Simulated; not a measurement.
PBE against PBE0 for Ga(CH3)(OH)2, multiplicity 1. Each level is taken at its own relaxed geometries (where no basis is named, def2-TZVP; correlated levels with the program's default frozen cores; DFT functionals carry a dispersion term only where D3 is named).

The structure compared is the lowest at PBE0 among those that both levels reach and that pass the checks made (modes over 15 cm⁻¹, clear bonding, no singlet with degenerate open orbitals and, where defined, T1 under 0.022 for singlets or 0.03 for open shells and <S²> within 0.1 of the pure value). Its geometry at PBE:

```xyz
9

Ga     0.1303     0.0000    -0.4784
C     -0.7228     0.0000     1.2884
H     -1.8132     0.0000     1.1707
H     -0.4219    -0.8900     1.8569
H     -0.4219     0.8900     1.8569
O     -0.8492     0.0000    -1.9949
H     -0.2709     0.0000    -2.7767
O      1.9062     0.0000    -0.8592
H      2.4633     0.0000    -0.0639
```
Charge 0, spin multiplicity 1.

```tsv
quantity	PBE	PBE0	MP2
mean C–Ga bond (Å)	1.962	[?]	1.945
mean C–H bond (Å)	1.098	[?]	1.090
mean O–Ga bond (Å)	1.811	[?]	1.788
mean O–H bond (Å)	0.972	[?]	0.965
highest mode (cm⁻¹)	3738	[?]	3857
harmonic zero-point energy (kcal/mol)	38.35	[?]	39.73
```

Task: Estimate the withheld PBE0 values from the levels shown.

Result: 
- mean C–Ga bond (Å), PBE0: 1.948
- mean C–H bond (Å), PBE0: 1.091
- mean O–Ga bond (Å), PBE0: 1.788
- mean O–H bond (Å), PBE0: 0.959
- highest mode (cm⁻¹), PBE0: 3912
- harmonic zero-point energy (kcal/mol), PBE0: 39.63

PBE − PBE0: mean C–Ga bond (Å) +0.014; mean C–H bond (Å) +0.007; mean O–Ga bond (Å) +0.023; mean O–H bond (Å) +0.012; highest mode (cm⁻¹) -174; harmonic zero-point energy (kcal/mol) -1.28.

The ab initio and DFT runs are restricted. MP2 started from a stationary point reached with PBE0/def2-TZVP. Only some starts were tried; other isomers or loose complexes may lie lower. Modes are matched by rank, not by symmetry. 

PBE0 is itself an approximate functional, so these are differences between two approximations. Differences are taken before rounding.
Bonds are judged by distance (1.2 times the sum of covalent radii, 1.32 for bridging hydrogen, 1.5 where pieces are held stiffly; atoms across a flat four-ring of two O, N, S or halogen bridges, and doubly bridged s-block atoms, are not joined).
